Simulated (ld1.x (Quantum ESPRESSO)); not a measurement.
# actinium: one change to a TM potential, before and after

ld1.x (Quantum ESPRESSO) 7.5 input, shortened:

```
&input
   title='Ac', zed=89., rel=1, dft='PBE', iswitch=3,
   config='[Rn] 5f-2 6d1.5 7s1.5 7p0'
 /
 &inputp
   pseudotype=2, tm=.true., lloc=0,
   nlcc=.false.
 /
4
6P  2  1   6.00   0.00  2.15  2.15  0.0
6D  3  2   1.50   0.00  3.50  3.50  0.0
5F  4  3  -2.00   0.45  2.95  2.95  0.0
7S  1  0   1.50   0.00  3.50  3.50  0.0
 &test
   configts(1)='6p6 6d1.5 7s1.5 7p0'
 /
```

All-electron outer shells of the reference configuration (PBE, scalar-relativistic, ld1.x):

| shell | level (eV) | outermost node (bohr) | outermost maximum (bohr) |
| --- | --- | --- | --- |
| 5d | -79.69 | 0.45 | 0.86 |
| 6s | -40.16 | 0.84 | 1.45 |
| 6p | -19.74 | 0.95 | 1.75 |
| 7s | -3.78 | 1.90 | 3.76 |
| 6d | -2.03 | 1.17 | 2.68 |
| 7p | -1.12 | 2.41 | 5.33 |

Change: all radii scaled by about 1.14 (s 4.00, p 2.46, d 4.00, f 3.38 bohr).

Cutoffs: the cutoffs (Ry, on a coarse ladder) from which the occupation-weighted sum of valence levels, in a spherical-Bessel basis at the reference potential, stays within 10 and 1 mRy of its value at 400 Ry; they do not see the model core or the augmentation charge, which bear on the density cutoff. Errors are all-electron minus pseudo energies relative to the spin-unpolarised reference configuration.

Question: Predict the effect on cutoff, ghosts and configuration errors.

Answer: The potential gets softer (35 Ry and 45 Ry → 18 Ry and 35 Ry); of the 7 tests that both files solve, the error grows in 0 and shrinks in 1 by more than 15 % and 0.3 meV (median size 2.2 → 1.9 meV); neither file shows a bound ghost. A larger radius leaves more room for a smooth pseudo-wave, so fewer plane waves are needed.

```tsv
quantity	base	changed
cutoff, loose	35 Ry	18 Ry
cutoff, tight	45 Ry	35 Ry
loose cutoff by channel (10 mRy a level)	p 18 Ry, d 8 Ry, s 6 Ry	p 15 Ry, d 8 Ry, s 6 Ry
bound ghosts	none	none
error for 6p6 6d1 7s2 7p0, meV [ΔE -0.86 eV]	-1.6	-1.6
error for 6p6 6d1 7s1 7p0, meV [ΔE 5.40 eV]	+2.0	+1.9
error for 6p6 6d1 7s0 7p0, meV [ΔE 16.65 eV]	+2.2	+1.6
error for 6p6 6d1 7s1 7p1, meV [ΔE 1.98 eV]	-266	-266
error for 6p6 6d2 7s1 7p0, meV [ΔE 0.89 eV]	-4.8	-4.8
error for 6p6 6d1 7s1.5 7p0, meV [ΔE 1.68 eV]	+0.3	+0.3
error for 6p5 6d1 7s2 7p0, meV [ΔE 23.46 eV]	-135	-150
```

Time and hardware: of two timed runs behind this, the shorter took 4.2 s of wall time and the longer 5.3 s, on one thread (processor not recorded).
